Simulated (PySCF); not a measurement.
An equivalent PySCF input for Po²⁺ (polonium, charge +2), [Xe] 4f14 5d10 6s2 6p2, high-spin 3P determinant, with the spin-free X2C one-electron Hamiltonian (Gaussian nucleus):

```python
from pyscf import gto, scf, dft, mp, cc
import basis_set_exchange as bse
mol = gto.M(atom="Po 0 0 0", charge=2, spin=2, symmetry="D2h",
            basis=gto.basis.parse(bse.get_basis("x2c-QZVPPall", elements=["Po"], fmt="nwchem", header=False)),
            nucmod="G")
mf = dft.UKS(mol, xc="TPSS").sfx2c1e()
mf.irrep_nelec = {'Ag': (12, 12), 'B1g': (3, 3), 'B2g': (3, 3), 'B3g': (3, 3), 'Au': (1, 1), 'B1u': (7, 6), 'B2u': (7, 6), 'B3u': (6, 6)}
mf.kernel()
```

It reaches the same state as the run whose output follows, with an energy that differs only through the grid. The run itself started from symmetry-adapted Hartree-Fock orbitals and held the occupation by maximum overlap, on a logarithmic radial grid, so the iterations belong to that start.

```
SCF conv_tol = 1e-09
number electrons alpha = 42  beta = 40
XC functionals = TPSS
    J. Tao, J. P. Perdew, V. N. Staroverov, and G. E. Scuseria.,  Phys. Rev. Lett. 91, 146401 (2003)
    J. P. Perdew, J. Tao, V. N. Staroverov, and G. E. Scuseria.,  J. Chem. Phys. 120, 6898 (2004)
    J. Tao, J. P. Perdew, V. N. Staroverov, and G. E. Scuseria.,  Phys. Rev. Lett. 91, 146401 (2003)
    J. P. Perdew, J. Tao, V. N. Staroverov, and G. E. Scuseria.,  J. Chem. Phys. 120, 6898 (2004)
cycle= 1 E= -22196.315611758  delta_E= -0.0388  |g|= 0.204  |ddm|= 0.676
cycle= 2 E= -22196.3154951912  delta_E= 0.000117  |g|= 0.208  |ddm|= 0.361
cycle= 3 E= -22196.3170573015  delta_E= -0.00156  |g|= 0.00617  |ddm|= 0.174
cycle= 4 E= -22196.3170622887  delta_E= -4.99e-06  |g|= 0.00338  |ddm|= 0.0124
cycle= 5 E= -22196.3170637098  delta_E= -1.42e-06  |g|= 0.000128  |ddm|= 0.00432
cycle= 6 E= -22196.3170637108  delta_E= -9.5e-10  |g|= 3.14e-06  |ddm|= 0.000152
converged SCF energy = -22196.3170637108  <S^2> = 2.0015322  2S+1 = 3.0010213
```

Spin-orbit coupling is strong in this species (close to jj coupling), so the high-spin LS determinant is a model state, not a physical level.

The PySCF run behind this took 17 s of wall time on one thread of Arm Neoverse V2. The host was shared, so the time is rough. Work shared with other runs, such as the integrals, isn't counted.
